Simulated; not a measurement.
Species: Tl+. Configuration: [Xe] 4f14 5d10 6s1 6d1 (not the ground configuration).

Calculated with a radial shooting solver on a logarithmic mesh with Libxc functionals: scalar-relativistic Kohn-Sham, PBE, spin-unpolarised, spherical densities, point nucleus.

Energy parts (eV):
total: -550900.23
kinetic: 620727.09
electron-nucleus: -1373156.26
Hartree: 211813.30
exchange-correlation: -10284.36

Orbitals (lengths in bohr, moments of r in powers of bohr; r(90%) holds 90 % of the orbital's charge):
| orbital | occ. | eigenvalue (eV) | <r^4> | <r> | r(90%) | <1/r> |
|---|---|---|---|---|---|---|
| 1s | 2 | -85651.36 | 3.751e-07 | 0.01631 | 0.0299 | 99.54 |
| 2s | 2 | -15260.05 | 0.00005443 | 0.06873 | 0.107 | 23.36 |
| 2p | 6 | -13123.94 | 0.00004488 | 0.06235 | 0.102 | 20.59 |
| 3s | 2 | -3651.951 | 0.001958 | 0.1775 | 0.260 | 8.656 |
| 3p | 6 | -3037.302 | 0.002176 | 0.1793 | 0.268 | 7.850 |
| 3d | 10 | -2401.312 | 0.001671 | 0.1624 | 0.252 | 7.374 |
| 4s | 2 | -824.8019 | 0.04312 | 0.3916 | 0.561 | 3.721 |
| 4p | 6 | -623.3759 | 0.05790 | 0.4176 | 0.605 | 3.349 |
| 4d | 10 | -387.4983 | 0.07861 | 0.4398 | 0.655 | 3.008 |
| 5s | 2 | -143.4842 | 1.074 | 0.8772 | 1.25 | 1.551 |
| 4f | 14 | -126.4994 | 0.1373 | 0.4677 | 0.745 | 2.605 |
| 5p | 6 | -88.6017 | 1.964 | 1.007 | 1.46 | 1.321 |
| 5d | 10 | -27.7777 | 8.199 | 1.364 | 2.08 | 0.9609 |
| 6s | 1 | -20.1648 | 53.98 | 2.299 | 3.34 | 0.5545 |
| 6d | 1 | -4.1872 | 1985 | 5.629 | 8.30 | 0.2169 |

The highest occupied level is 6d at -4.187 eV. The density falls to 0.001 e/bohr^3 at r = 4.39 bohr.

Time and hardware: the run behind this needed 0.28 s of wall time on one thread (processor not recorded).
